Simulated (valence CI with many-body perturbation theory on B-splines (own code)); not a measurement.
**Bk XCII in brief**

Calculated by valence CI with perturbative core correlation (CI+MBPT): four valence electrons over a frozen Dirac-Fock core [He], a basis of 11 s, 11 p, 9 d, 7 f, 5 g, 2 h, 1 i functions for each j, with the one-electron correlation potential Σ1 (screened to all orders), the two-electron term Σ2, the three-electron term Σ3, Breit, model QED; selected single and double excitations, second order for the rest (own B-spline code, finite nucleus).

No measured spectrum was set against this ion. As an estimate, large intervals hold to a few tenths of a per cent, small ones and those within an open d or f shell to about a per cent. Among the levels kept, up to 280 cm⁻¹ of a level comes from second order outside the variational space, and about a tenth of that is noise between levels of different J, which matters for small intervals.

Levels are named by their leading jj configuration (3d3/2^4 stands for four electrons in 3d with j = 3/2), which in mixed levels can hold well under half, so a name can repeat and another be missing.

Rates and lifetimes use the calculated energies. Strong lines usually hold to 10 to 20 %, long lifetimes can be off by a factor of two.

(1) What is the ground level?

(2) What is the ionisation energy?

(3) Where does the other parity begin?

(4) Name the longest-lived excited levels whose lifetime is computed, and their main decay.

(5) What are the static dipole polarisabilities of the lowest levels?

## Answers

(1) (2s^2 2p1/2^2) J=0, composition 67 % 2s2 2p2 3P + 33 % 2s2 2p2 1S.

(2) 35517 eV; NIST lists 35500 ± 300 eV (theoretical).

(3) At (2s 2p1/2^2 2p3/2) J=2, 5685 eV.

(4) (2s^2 2p1/2 2p3/2) J=2 at 5215 eV lives 70.6 ps, mostly by E2 to (2s^2 2p1/2^2) J=0; (2s 2p1/2^2 2p3/2) J=2 at 5685 eV lives 14.3 ps, mostly by E1 to (2s^2 2p1/2 2p3/2) J=1.

(5) (2s^2 2p1/2^2) J=0 1.31e-05 bohr³, of which the core gives 5.41e-08.

Run time: the run behind this needed 3.6 min (wall time) on one thread of Arm Neoverse V1. The host was shared with other jobs, which can slow a run.
